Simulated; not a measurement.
```yaml
crystal:
  periodic: [false, false, false]
  atoms:
    - {symbol: Zn, position_ang: [0.282702, 1.239800, 1.044227]}
    - {symbol: Zn, position_ang: [1.261744, -0.788308, -0.700377]}
    - {symbol: Zn, position_ang: [-1.544795, -0.451992, -0.342732]}
    - {symbol: Se, position_ang: [2.480360, 0.728079, 0.546847]}
    - {symbol: Se, position_ang: [-0.453377, -1.988316, -1.680118]}
    - {symbol: Se, position_ang: [-2.026634, 1.260727, 1.132163]}
basis:
  gaussian: {orbitals: def2-TZVPD}
total_charge: -1
magnetization: {spin_polarized: true, initial_magnetization: 1}
hamiltonian: {xc: pbe0, dispersion: d4}
scf: {omitted_lower_state_checks: [starts]}
output: {orbitals: {seedname: orbitals}}
```

```sh
$ dft run in.yaml --threads 4 --pin off --events-out ev --progress --plain --max-ram 4787MiB
```

Task: Does this run fit into the memory that it is given?

Result: No. It has 324 basis functions, and the program plans for 6 GiB where 5 GiB are given.

Time and hardware: a run of the PBE0-D4/def2-TZVPD single point behind this (6 atoms in its input) lasted 3.3 s of wall time on 4 threads of Arm Neoverse V2. The host was shared with other jobs. The program was a development build.
